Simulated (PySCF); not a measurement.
Rows and methods have been separated. Pair them.

Species: Co(CCH)(CO)4, C6HCoO4 (singlet state).
SMILES: `C#[C][Co](<-[C-]#[O+])(<-[C-]#[O+])(<-[C-]#[O+])<-[C-]#[O+]`

The closed-shell ground state was solved 3 times with PySCF (density fitting, gas phase), always in the pcSseg-1 (pcSseg-2 on Co) basis (248 functions), with these functionals: B3LYP, PBE and PBE0. Geometry: PBE0-D3(BJ)/def2-SVP; no solvent, vibrations or thermal averaging.

```tsv
row	total energy (Eh)	HOMO (eV)	LUMO (eV)	dipole (D)
P	-1912.1527	-6.09	-2.83	1.22
Q	-1912.9344	-7.02	-1.65	1.49
R	-1912.0485	-7.28	-1.41	1.51
```

**Question.** Which functional belongs to which row?

**Answer.** P = PBE, Q = B3LYP, R = PBE0. By rising HOMO–LUMO gap: PBE (GGA) 3.26 eV; B3LYP (global hybrid, 20 % exact exchange) 5.37 eV; PBE0 (global hybrid, 25 % exact exchange) 5.87 eV. Total energies of different functionals aren't bounds to one another; each is stationary for its own functional.

Wall time of the runs with 12 atoms in the input: B3LYP/pcSseg-1 Co:pcSseg-2 NMR shielding, 52 s; PBE0/pcSseg-1 Co:pcSseg-2 NMR shielding, 83 s; PBE/pcSseg-1 Co:pcSseg-2 NMR shielding, 2.4 min. They ran on one thread of Intel Xeon 6975P-C. This isn't a like-for-like benchmark. The hosts were shared with other jobs.
